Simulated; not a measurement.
B$_{2}$FH$_{3}$O$_{2}$, SMILES `OBB(O)F`. Total charge 0; spin multiplicity 1.

Cartesian coordinates in Å:
```
O -0.507 0.419 1.349
B -0.796 0.231 0.036
B 0.530 -0.336 -0.907
O 1.748 -0.564 -0.364
F 0.424 -0.578 -2.212
H -1.246 0.735 1.877
H -1.909 0.464 -0.357
H 1.756 -0.370 0.578
```

Question: List the harmonic frequencies (cm⁻¹, unscaled) at PBE0-D4/def2-TZVP. (An estimate is asked.)

Answer: the program gave: 71, 147, 377, 405, 504, 639, 693, 715, 913, 980, 1015, 1182, 1277, 1410, 1419, 2573, 3860, 3873.

Question: Is this a minimum?

Answer: Yes, all 18 modes are real.

Question: Give the ideal-gas thermochemistry at 298.15 K and 1 bar (rigid rotor, harmonic oscillator; point group Cs, symmetry number 1).

Answer: Zero-point energy 131.9 kJ/mol; H(298) − E = 149.3 kJ/mol; entropy 316.3 J/(mol·K), of which translation 162.8, rotation 107.9, vibration 45.6; G(298) − E = 54.9 kJ/mol. Modes under 100 cm⁻¹ are hindered rotations or soft bends, so the harmonic entropy is rough.

Question: And at 400, 500, 600, 800 and 1000 K?

Answer: 
| T (K) | H − E (kJ/mol) | S (J/mol/K) | G − E (kJ/mol) |
| --- | --- | --- | --- |
| 400 | 158.8 | 343.9 | 21.3 |
| 500 | 169.7 | 368.2 | -14.3 |
| 600 | 181.8 | 390.1 | -52.3 |
| 800 | 208.3 | 428.1 | -134.2 |
| 1000 | 237.0 | 460.1 | -223.1 |

Wall times of runs on this molecule (8 atoms): PBE0-D4/def2-TZVP relaxation, 19 s; PBE0-D4/def2-TZVP vibrational analysis, 72 s. They ran on 2 threads of Intel Xeon Platinum 8581C. The hosts were shared, and the program was a development build.
